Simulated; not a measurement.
`[CH3][Ga]([F])[SeH]` + `OB[SiH3]` → `COB[SiH3]` + `[F][GaH][SeH]`  (substitution at a C–Ga bond)

Computed with an electronic-structure code on PBE0-D4/def2-TZVP structures; ΔE is electronic, products minus reactants. CCSD(T)/CBS adds triple-zeta CCSD(T) − MP2 to the extrapolated MP2 energy (def2 sets, frozen cores). Functionals use def2-TZVPP. B3LYP here is the variant with VWN-RPA as its local correlation; programs differ in this. HSE06 is defined as in plane-wave codes. For Ga, Se outer-core shells are correlated without core-valence functions, which leaves a few kJ/mol of doubt a bond. Scalar relativity is left out up to krypton. Each species was taken in one conformer, which may not be the lowest.

```json
{"level": "LDA (SPW92)", "ΔE (kcal/mol)": "19.8", "difference from CCSD(T)/CBS": "-2.7"}
{"level": "PBE-D4", "ΔE (kcal/mol)": "20.6", "difference from CCSD(T)/CBS": "-1.9"}
{"level": "BLYP-D4", "ΔE (kcal/mol)": "19.3", "difference from CCSD(T)/CBS": "-3.2"}
{"level": "B97M-V", "ΔE (kcal/mol)": "18.8", "difference from CCSD(T)/CBS": "-3.7"}
{"level": "PBE0-D4", "ΔE (kcal/mol)": "21.1", "difference from CCSD(T)/CBS": "-1.4"}
{"level": "B3LYP-D4", "ΔE (kcal/mol)": "19.8", "difference from CCSD(T)/CBS": "-2.7"}
{"level": "r2SCANh-D4", "ΔE (kcal/mol)": "21.3", "difference from CCSD(T)/CBS": "-1.2"}
{"level": "r2SCAN0-D4", "ΔE (kcal/mol)": "21.5", "difference from CCSD(T)/CBS": "-1.0"}
{"level": "HSE06-D4", "ΔE (kcal/mol)": "21.1", "difference from CCSD(T)/CBS": "-1.4"}
{"level": "BHLYP-D4", "ΔE (kcal/mol)": "19.9", "difference from CCSD(T)/CBS": "-2.6"}
{"level": "ωB97M-V", "ΔE (kcal/mol)": "20.9", "difference from CCSD(T)/CBS": "-1.6"}
{"level": "B2PLYP", "ΔE (kcal/mol)": "20.8", "difference from CCSD(T)/CBS": "-1.7"}
{"level": "PBE-QIDH", "ΔE (kcal/mol)": "22.0", "difference from CCSD(T)/CBS": "-0.5"}
{"level": "PBE", "ΔE (kcal/mol)": "20.5", "difference from CCSD(T)/CBS": "-2.0"}
{"level": "revPBE", "ΔE (kcal/mol)": "20.7", "difference from CCSD(T)/CBS": "-1.8"}
{"level": "BLYP", "ΔE (kcal/mol)": "19.2", "difference from CCSD(T)/CBS": "-3.3"}
{"level": "r2SCAN", "ΔE (kcal/mol)": "21.1", "difference from CCSD(T)/CBS": "-1.4"}
{"level": "PBE0", "ΔE (kcal/mol)": "21.0", "difference from CCSD(T)/CBS": "-1.5"}
{"level": "B3LYP", "ΔE (kcal/mol)": "19.6", "difference from CCSD(T)/CBS": "-2.9"}
{"level": "r2SCANh", "ΔE (kcal/mol)": "21.2", "difference from CCSD(T)/CBS": "-1.3"}
{"level": "r2SCAN0", "ΔE (kcal/mol)": "21.4", "difference from CCSD(T)/CBS": "-1.1"}
{"level": "HSE06", "ΔE (kcal/mol)": "21.0", "difference from CCSD(T)/CBS": "-1.5"}
{"level": "BHLYP", "ΔE (kcal/mol)": "19.5", "difference from CCSD(T)/CBS": "-3.0"}
{"level": "CAM-B3LYP", "ΔE (kcal/mol)": "19.4", "difference from CCSD(T)/CBS": "-3.1"}
{"level": "LC-ωPBE", "ΔE (kcal/mol)": "21.1", "difference from CCSD(T)/CBS": "-1.4"}
{"level": "RPA@PBE/def2-TZVPP", "ΔE (kcal/mol)": "19.8", "difference from CCSD(T)/CBS": "-2.7"}
{"level": "HF/def2-SVP", "ΔE (kcal/mol)": "17.2", "difference from CCSD(T)/CBS": "-5.3"}
{"level": "MP2/def2-SVP", "ΔE (kcal/mol)": "21.3", "difference from CCSD(T)/CBS": "-1.2"}
{"level": "CCSD/def2-SVP", "ΔE (kcal/mol)": "19.0", "difference from CCSD(T)/CBS": "-3.5"}
{"level": "HF/def2-TZVPP", "ΔE (kcal/mol)": "18.0", "difference from CCSD(T)/CBS": "-4.5"}
{"level": "MP2/def2-TZVPP", "ΔE (kcal/mol)": "23.5", "difference from CCSD(T)/CBS": "1.0"}
{"level": "SCS-MP2/def2-TZVPP", "ΔE (kcal/mol)": "21.5", "difference from CCSD(T)/CBS": "-1.0"}
{"level": "CCSD/def2-TZVPP", "ΔE (kcal/mol)": "21.3", "difference from CCSD(T)/CBS": "-1.2"}
{"level": "CCSD(T)/def2-TZVPP", "ΔE (kcal/mol)": "21.5", "difference from CCSD(T)/CBS": "-1.0"}
{"level": "HF/def2-QZVPP", "ΔE (kcal/mol)": "17.6", "difference from CCSD(T)/CBS": "-4.9"}
{"level": "MP2/def2-QZVPP", "ΔE (kcal/mol)": "23.9", "difference from CCSD(T)/CBS": "1.4"}
{"level": "SCS-MP2/def2-QZVPP", "ΔE (kcal/mol)": "21.9", "difference from CCSD(T)/CBS": "-0.6"}
{"level": "HF/CBS(def2)", "ΔE (kcal/mol)": "17.6", "difference from CCSD(T)/CBS": "-4.9"}
{"level": "MP2/CBS(def2)", "ΔE (kcal/mol)": "24.5", "difference from CCSD(T)/CBS": "2.0"}
{"level": "CCSD/CBS(def2)", "ΔE (kcal/mol)": "22.3", "difference from CCSD(T)/CBS": "-0.2"}
{"level": "CCSD(T)/CBS", "ΔE (kcal/mol)": "22.5", "difference from CCSD(T)/CBS": "0"}
```

Largest T1 diagnostic among the species: 0.014.

In def2-TZVPP, CCSD(T) changes the Hartree–Fock value by +3.5 kcal/mol (the triples alone add +0.2 kcal/mol) and MP2 changes it by +5.5 kcal/mol. At CCSD(T), def2-SVP lies −3.5 kcal/mol from the extrapolated value and def2-TZVPP −1.0 kcal/mol.

CCSD(T)/CBS has its own doubt, a few kJ/mol and more with outer-core shells, so smaller differences from it don't rank the levels.

Wall-clock times of runs on species here (5 to 11 atoms): BLYP-D4/def2-TZVPP single point (4 runs), 1.5 to 3.6 s each on 2 threads; BHLYP-D4/def2-TZVPP single point (4 runs), 2.1 to 9.6 s each on 2 threads; B3LYP-D4/def2-TZVPP single point (4 runs), 2.6 to 14 s each on 2 threads; CCSD(T)/def2-QZVPP single point, 6.5 s on one NVIDIA H100 GPU, with 2 threads; MP2/def2-QZVPP single point (3 runs), 11 to 19 s each on 2 threads, plus one NVIDIA H100 GPU for one of the runs; PBE0-D4/def2-TZVP vibrational analysis (4 runs), 57 s to 2 min each on 2 threads, plus one NVIDIA H100 GPU for one of the runs. They ran on various AMD EPYC, Arm Neoverse and Intel Xeon processors (where recorded). Some hosts and some GPUs were shared, so the times are rough. The program was a development build.
